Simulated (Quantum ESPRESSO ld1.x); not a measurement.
Rn IV, configuration [Hg] 6p2.5 5f0.5 (fractional occupations, a model configuration). Method: Dirac Kohn-Sham, revPBE, spin-unpolarised, spherical densities, point nucleus; open shells are shared between the two j in proportion to 2j + 1; computed with ld1.x of Quantum ESPRESSO 7.5.

Unscreened Slater integrals over Kohn-Sham orbitals (eV). Large and small components are both included. Empty in this configuration: 6d3/2.

\begin{tabular}{lr}
integral & value \\ \hline
F0(5f7/2,5f7/2) & 10.016 \\
F2(5f7/2,5f7/2) & 4.7668 \\
F4(5f7/2,5f7/2) & 3.0071 \\
F6(5f7/2,5f7/2) & 2.1684 \\
F0(5f7/2,5f5/2) & 10.114 \\
F2(5f7/2,5f5/2) & 4.8084 \\
F4(5f7/2,5f5/2) & 3.0325 \\
G2(5f7/2,5f5/2) & 4.8065 \\
G4(5f7/2,5f5/2) & 3.0316 \\
G6(5f7/2,5f5/2) & 2.1859 \\
F0(5f7/2,6p3/2) & 10.460 \\
F2(5f7/2,6p3/2) & 5.2214 \\
G2(5f7/2,6p3/2) & 4.5157 \\
G4(5f7/2,6p3/2) & 3.1269 \\
F0(5f7/2,6p1/2) & 10.966 \\
G4(5f7/2,6p1/2) & 3.2827 \\
F0(5f7/2,6d3/2) & 8.6706 \\
F2(5f7/2,6d3/2) & 4.0351 \\
G3(5f7/2,6d3/2) & 2.7325 \\
G5(5f7/2,6d3/2) & 1.9728 \\
F0(5f5/2,5f5/2) & 10.215 \\
F2(5f5/2,5f5/2) & 4.8535 \\
F4(5f5/2,5f5/2) & 3.0607 \\
F0(5f5/2,6p3/2) & 10.561 \\
F2(5f5/2,6p3/2) & 5.2613 \\
G2(5f5/2,6p3/2) & 4.5254 \\
G4(5f5/2,6p3/2) & 3.1394 \\
F0(5f5/2,6p1/2) & 11.085 \\
G2(5f5/2,6p1/2) & 4.8306 \\
F0(5f5/2,6d3/2) & 8.7248 \\
F2(5f5/2,6d3/2) & 4.0200 \\
G1(5f5/2,6d3/2) & 4.0285 \\
G3(5f5/2,6d3/2) & 2.6926 \\
F0(6p3/2,6p3/2) & 11.031 \\
F2(6p3/2,6p3/2) & 6.0782 \\
F0(6p3/2,6p1/2) & 11.551 \\
G2(6p3/2,6p1/2) & 6.1265 \\
F0(6p3/2,6d3/2) & 9.0549 \\
F2(6p3/2,6d3/2) & 4.4817 \\
G1(6p3/2,6d3/2) & 4.9880 \\
G3(6p3/2,6d3/2) & 3.1559 \\
F0(6p1/2,6p1/2) & 12.192 \\
F0(6p1/2,6d3/2) & 9.2857 \\
G1(6p1/2,6d3/2) & 4.1053 \\
F0(6d3/2,6d3/2) & 7.9790 \\
F2(6d3/2,6d3/2) & 4.3358 \\
\end{tabular}

Cost: the run behind this took 1.2 s (wall time) on one thread of Intel Xeon at 2.6 GHz. The host was shared with other jobs.
